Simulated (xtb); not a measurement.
xtb input (GFN2-xTB):

```bash
xtb mol.xyz --gfn 2 --sp --chrg 1 --uhf 0
```
mol.xyz:
```
3

Ga     0.00000000     0.00000000     0.00000000
F      0.00000000     0.00000000     1.67033866
F     -0.00000000    -0.00000000    -1.67033866
```

End of the output:

```
         :::::::::::::::::::::::::::::::::::::::::::::::::::::
         ::                     SUMMARY                     ::
         :::::::::::::::::::::::::::::::::::::::::::::::::::::
         :: total energy             -10.172867382440 Eh    ::
         :: gradient norm              0.033353568111 Eh/a0 ::
         :: HOMO-LUMO gap              2.792162605600 eV    ::
         ::.................................................::
         :: SCC energy               -10.186222160614 Eh    ::
         :: -> isotropic ES            0.195255935758 Eh    ::
         :: -> anisotropic ES          0.001585368611 Eh    ::
         :: -> anisotropic XC         -0.003694754261 Eh    ::
         :: -> dispersion             -0.000632371518 Eh    ::
         :: repulsion energy           0.013354778174 Eh    ::
         :: add. restraining           0.000000000000 Eh    ::
         :: total charge               1.000000000000 e     ::
         :::::::::::::::::::::::::::::::::::::::::::::::::::::

           -------------------------------------------------
          |                Property Printout                |
           -------------------------------------------------

    * Orbital Energies and Occupations

         #    Occupation            Energy/Eh            Energy/eV
      -------------------------------------------------------------
         1        2.0000           -1.1652068             -31.7069
         2        2.0000           -1.1362302             -30.9184
         3        2.0000           -0.9285779             -25.2679
         4        2.0000           -0.8502006             -23.1351
         5        2.0000           -0.8502006             -23.1351
         6        2.0000           -0.8484321             -23.0870
         7        2.0000           -0.8478215             -23.0704
         8        2.0000           -0.8478215             -23.0704 (HOMO)
         9                         -0.7452114             -20.2782 (LUMO)
        10                         -0.4331134             -11.7856
        11                         -0.4331134             -11.7856
        12                         -0.3440485              -9.3620
        13                         -0.3440485              -9.3620
        14                         -0.2240288              -6.0961
        15                         -0.2240288              -6.0961
        16                          0.3331433               9.0653
Note: The following floating-point exceptions are signalling: IEEE_DENORMAL
normal termination of xtb
        17                          0.6350192              17.2798
      -------------------------------------------------------------
                  HL-Gap            0.1026101 Eh            2.7922 eV
             Fermi-level           -0.7965164 Eh          -21.6743 eV

     #   Z          covCN         q      C6AA      α(0)
     1  31 Ga       1.389     0.842   231.603    36.217
     2   9 F        0.695     0.079     8.729     3.488
     3   9 F        0.695     0.079     8.729     3.488

 Mol. C6AA /au·bohr⁶  :        415.158106
 Mol. C8AA /au·bohr⁸  :      33153.014878
 Mol. α(0) /au        :         43.193896

Wiberg/Mayer (AO) data.
largest (>0.10) Wiberg bond orders for each atom

 ---------------------------------------------------------------------------
     #   Z sym  total        # sym  WBO       # sym  WBO       # sym  WBO
 ---------------------------------------------------------------------------
     1  31 Ga   2.538 --     2 F    1.269     3 F    1.269
     2   9 F    1.606 --     1 Ga   1.269     3 F    0.337
     3   9 F    1.606 --     1 Ga   1.269     2 F    0.337
 ---------------------------------------------------------------------------

Topologies differ in total number of bonds
Writing topology from bond orders to xtbtopo.mol

molecular dipole:
                 x           y           z       tot (Debye)
 q only:        0.000       0.000       0.000
   full:       -0.000       0.000       0.000       0.000
molecular quadrupole (traceless):
                xx          xy          yy          xz          yz          zz
 q only:       -0.789       0.000      -0.789       0.000       0.000       1.578
  q+dip:       -0.073       0.000      -0.073      -0.000      -0.000       0.146
   full:        1.933      -0.000       1.933      -0.000       0.000      -3.866

           -------------------------------------------------
          | TOTAL ENERGY              -10.172867382440 Eh   |
          | GRADIENT NORM               0.033353568111 Eh/α |
          | HOMO-LUMO GAP               2.792162605600 eV   |
           -------------------------------------------------

------------------------------------------------------------------------
------------------------------------------------------------------------
 total:
 SCF:
```
